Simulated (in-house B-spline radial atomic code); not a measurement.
Orbital energies and mean radii along the 52-electron series, configuration [Kr] 4d10 4f6. The effective charge is n√(-2ε), a non-relativistic measure. Computed with an all-electron radial atomic-structure program (B-spline basis): Dirac-Hartree-Fock, average of the configuration, finite nuclei.

For ions that NIST doesn't list, the configuration is carried over from the isoelectronic series.

```csv
ion,Z,energy of 4f5/2 (Eh),mean radius of 4f5/2 (bohr),energy of 4d3/2 (Eh),mean radius of 4d3/2 (bohr),energy of 4p3/2 (Eh),mean radius of 4p3/2 (bohr),energy of 4p1/2 (Eh),mean radius of 4p1/2 (bohr),effective charge of 4f5/2
Hs56+,108,-124.71,0.23875,-144.22,0.25522,-157.1,0.26617,-181.83,0.23167,63.172
Mt57+,109,?,?,?,?,?,?,?,?,?
Ds58+,110,-132.97,0.23213,-153.35,0.24832,-166.64,0.25937,-194.3,0.22404,65.232
Rg59+,111,-137.2,0.22896,-158.02,0.24499,-171.51,0.25608,-200.77,0.22033,66.261
Cn60+,112,-141.49,0.22587,-162.77,0.24174,-176.47,0.25287,-207.4,0.21667,67.289
Fl62+,114,?,?,?,?,?,?,?,?,?
Mc63+,115,-154.76,0.21709,-177.45,0.23246,-191.76,0.24367,-228.3,0.20604,70.372
Lv64+,116,?,?,?,?,?,?,?,?,?
Ts65+,117,-163.92,0.2116,-187.6,0.22661,-202.33,0.23786,-243.16,0.19921,72.425
Og66+,118,-168.6,0.20895,-192.79,0.22379,-207.73,0.23504,-250.88,0.19586,73.452
```

(1) Fill in the row of Mt57+.

(2) Fill in the row of Fl62+.

(3) Fill in the row of Lv64+.

(4) How does the screening of 4f5/2 change?

Answers

(1) energy of 4f5/2 (Eh): -128.81; mean radius of 4f5/2 (bohr): 0.2354; energy of 4d3/2 (Eh): -148.75; mean radius of 4d3/2 (bohr): 0.25172; energy of 4p3/2 (Eh): -161.83; mean radius of 4p3/2 (bohr): 0.26273; energy of 4p1/2 (Eh): -187.99; mean radius of 4p1/2 (bohr): 0.22782; effective charge of 4f5/2: 64.202.

(2) energy of 4f5/2 (Eh): -150.27; mean radius of 4f5/2 (bohr): 0.21994; energy of 4d3/2 (Eh): -172.48; mean radius of 4d3/2 (bohr): 0.23548; energy of 4p3/2 (Eh): -186.59; mean radius of 4p3/2 (bohr): 0.24667; energy of 4p1/2 (Eh): -221.16; mean radius of 4p1/2 (bohr): 0.20953; effective charge of 4f5/2: 69.345.

(3) energy of 4f5/2 (Eh): -159.31; mean radius of 4f5/2 (bohr): 0.21431; energy of 4d3/2 (Eh): -182.49; mean radius of 4d3/2 (bohr): 0.2295; energy of 4p3/2 (Eh): -197.01; mean radius of 4p3/2 (bohr): 0.24073; energy of 4p1/2 (Eh): -235.63; mean radius of 4p1/2 (bohr): 0.2026; effective charge of 4f5/2: 71.399.

(4) Z less the effective charge goes from 44.83 at Z = 108 to 44.55 at Z = 118.

Timing: 10 timed runs behind this took 0.51 to 1.4 s of wall time each (median 0.82 s), on one thread (processor not recorded).
